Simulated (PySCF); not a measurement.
**Orbital picture of TeAt**

LC-ωPBE at R = 2.774 Å; basis Te cc-pVDZ-PP with ECP28, At cc-pVDZ-PP with ECP60; scalar-relativistic core potentials; PySCF 2.14. State: ²Π (doublet), unpaired electrons π ↑. Only the outer orbitals are listed, counted within each symmetry, core potentials removing the inner ones.

| spin | orbital | occ. | ε (eV) | on Te (%) | main shells (%) |
| --- | --- | --- | --- | --- | --- |
| α | 7σ | 1 | -25.08 | 12 | 88 At s, 9 Te s |
| α | 8σ | 1 | -20.84 | 86 | 86 Te s, 10 At s |
| α | 9σ | 1 | -11.83 | 48 | 50 At p, 44 Te p |
| α | 5π | 1 | -11.44 | 60 | 60 Te p, 40 At p |
| α | 5π | 1 | -10.84 | 36 | 64 At p, 35 Te p |
| α | 6π | 1 | -9.51 | 40 | 60 At p, 40 Te p |
| α | 6π | 1 | -8.82 | 64 | 64 Te p, 35 At p |
| α | 10σ | 0 | -1.00 | 55 | 53 Te p, 44 At p |
| α | 11σ | 0 | 8.83 | 71 | 35 Te s, 26 Te d, 18 At d |
| α | 7π | 0 | 9.66 | 60 | 59 Te d, 37 At d |
| β | 7σ | 1 | -24.98 | 9 | 91 At s |
| β | 8σ | 1 | -19.71 | 87 | 87 Te s |
| β | 9σ | 1 | -11.64 | 45 | 53 At p, 39 Te p |
| β | 5π | 1 | -10.74 | 30 | 70 At p, 29 Te p |
| β | 5π | 1 | -10.26 | 8 | 92 At p |
| β | 6π | 1 | -8.59 | 70 | 70 Te p, 29 At p |
| β | 6π | 0 | -2.00 | 92 | 92 Te p |
| β | 10σ | 0 | -0.77 | 59 | 57 Te p, 39 At p |
| β | 11σ | 0 | 9.19 | 63 | 30 Te s, 21 Te d, 21 At d |

Task: Which are the highest filled and the lowest empty level, where do they sit, and how wide is the gap?

Result: Highest filled β 6π at -8.59 eV (in %: 70 Te p, 29 At p); lowest empty β 6π at -2.00 eV (in %: 92 Te p); the gap at LC-ωPBE is 6.59 eV. Both belong to one degenerate shell, split only by its one-sided filling, so this is no excitation gap.

```
bond order (Mayer)                               : 1.15
⟨S²⟩                                             : 0.755
charge on Te (Mulliken, basis-dependent)         : 0.06
charge on Te (Löwdin, basis-dependent)           : 0.03
dipole moment (positive dipole means Te(−)At(+)) : -0.26 D
```

These are scalar-relativistic numbers at best; spin–orbit coupling would shift them, the dissociation energy most. The state was picked by a PBE0 search and need not be the measured ground state.
